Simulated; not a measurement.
Values are calculated unless marked as measured or tabulated.
Species: Lr3+. Configuration: [Rn] 5f14. Level of theory: Dirac Kohn-Sham, BLYP, spin-unpolarised, spherical densities, point nucleus (a radial shooting solver on a logarithmic mesh with Libxc functionals).

Spin-orbit splittings of the eigenvalues, e(l+1/2) - e(l-1/2), with zeta = 2 splitting/(2l+1) and mean radii in bohr:

shell  occ.  splitting (eV)  zeta (eV)  <r> j=l-1/2  <r> j=l+1/2
2p        6            6848       4565      0.03730      0.04918
3p        6            1624       1083       0.1149       0.1361
3d       10           303.5      121.4       0.1165       0.1225
4p        6           446.8      297.9       0.2619       0.3018
4d       10           77.59      31.03       0.2947       0.3059
4f       14           21.93      6.265       0.2873       0.2926
5p        6           118.8      79.21       0.5497       0.6330
5d       10           17.32      6.930       0.6869       0.7148
5f       14           2.667     0.7620       0.9704        1.003
6p        6           18.76      12.51        1.296        1.564
6d        0           1.201     0.4804        2.221        2.332
7p        0           2.900      1.934        3.257        3.717

Timing: the run behind this took 0.36 s of wall time on one thread (processor not recorded).
